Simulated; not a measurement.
A thermochemical cycle in electronic energies (no zero-point or thermal terms), species as SMILES, kcal/mol. Structures are relaxed separately at B3LYP-D3(BJ)/def2-TZVP, one conformer each, not searched for the lowest. Valence correlation only, unless marked. Open shells are spin-unrestricted. Spin-orbit coupling is left out. The frozen core is the preceding noble-gas configuration, with the filled d and f shells of earlier blocks. No relativistic terms. CBS marks a two-point X^-3 extrapolation of the correlation energy; Hartree-Fock from the larger set. Anions need diffuse functions, of which def2-TZVPD holds fewer than the aug- sets.

| step | CCSD(T)/CBS(aug-cc-pVTZ,aug-cc-pVQZ) | r2SCAN-D4/def2-TZVPD (unnamed code + dftd4) |
|---|---|---|
| bond energy D: NB(N)Br -> [NH]B(N)Br + H atom | 122.2 | 115.3 |
| electron affinity EA, positive where the anion is bound: [NH]B(N)Br + e- → [NH-]B(N)Br | 61.2 | 54.2 |
| ionisation of the H atom at the same level, IE | 313.7 | 313.7 |

Find the deprotonation energy A: NB(N)Br -> [NH-]B(N)Br + H+.

Breaking the bond, ionising the H atom and attaching the electron to the radical add up to the deprotonation, A = D + IE - EA. At CCSD(T)/CBS(aug-cc-pVTZ,aug-cc-pVQZ): A = D + IE - EA = 122.2 + 313.7 - 61.2 = 374.7. At r2SCAN-D4/def2-TZVPD: A = D + IE - EA = 115.3 + 313.7 - 54.2 = 374.8. The functional differs from the first level by -6.9 in D, -7.0 in EA and +0.1 in A; for EA and A the gap mixes functional and basis.
